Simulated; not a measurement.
Coulomb parameter of the 5f shell of the mendelevium ion Md2+ in the model configuration [Rn] 5f11.5 7s1.5, as a second difference U = [E(n + 0.5) + E(n - 0.5) - 2 E(n)] / (0.5)^2 with all orbitals relaxed. "Bare": the charge of the atom changes with n. "Screened": the 7s shell takes up the change at fixed total charge, which measures U(5f,5f) + U(7s,7s) - 2 U(5f,7s). Calculated with a radial shooting solver on a logarithmic mesh with Libxc functionals: scalar-relativistic Kohn-Sham, LDA (Slater exchange, Perdew-Wang correlation), spin-unpolarised, spherical densities, point nucleus.

case               configuration  E - E(n) (eV)
start          [Rn] 5f11.5 7s1.5          0.000
bare +0.5        [Rn] 5f12 7s1.5        -13.255
bare -0.5        [Rn] 5f11 7s1.5         17.168
screened +0.5      [Rn] 5f12 7s1         -5.021
screened -0.5      [Rn] 5f11 7s2          6.284

U(bare) = 15.654 eV, U(screened by 7s) = 5.053 eV, against the Slater integral F0(5f,5f) = 24.255 eV with frozen orbitals.

Cost: 5 timed runs behind this took 0.15 to 0.16 s of wall time each (median 0.15 s), on one thread (processor not recorded).
